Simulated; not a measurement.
At II, configuration [Hg] 6p4 (the NIST ground configuration). Calculated with a radial shooting solver on a logarithmic mesh with Libxc functionals: Dirac Kohn-Sham, BLYP, spin-unpolarised, spherical densities, finite nucleus; open shells fill j = l - 1/2 first; Fermi nuclear charge, rms radius 5.5391 fm.

Radial electron density D(r) = 4 pi r^2 rho(r):

r (bohr)  D(r) (e/bohr)
0.003137          63.77
0.003652          74.17
0.004251          85.04
0.004949          95.94
0.005761          106.2
0.006707          115.2
0.007808          122.0
0.00909           126.0
0.01058           126.7
0.01232           124.4
0.01434           119.9
0.0167            115.0
0.01944           112.0
0.02263           113.3
0.02634           120.3
0.03067           132.5
0.0357            146.7
0.04156           157.9
0.04838           161.1
0.05633           154.4
0.06557           141.5
0.07573           130.9
0.08816           129.1
0.1026            138.5
0.1195            150.6
0.1391            151.9
0.1619            135.5
0.1885            109.6
0.2195            91.44
0.2555            91.27
0.2974            101.6
0.3463            104.8
0.4031            91.26
0.4693            67.37
0.5463            46.24
0.636             34.78
0.7404            30.35
0.8619            27.00
1.003             21.85
1.168             15.86
1.36              10.87
1.583             7.551
1.843             5.476
2.146             3.983
2.498             2.725
2.908             1.672
3.385            0.8935
3.941            0.4070
4.588            0.1542
5.341           0.04696
6.218           0.01107
7.239          0.001955
8.427         0.0002480

D(r) has 4 maxima, at r = 0.0102, 0.0472, 0.130, 0.333 bohr, and minima at 0.0202, 0.0834, 0.236 bohr, inside which lie 2.05, 10.98, 30.05 electrons.

Cost: the calculation behind this took 0.23 s on one thread (processor not recorded).
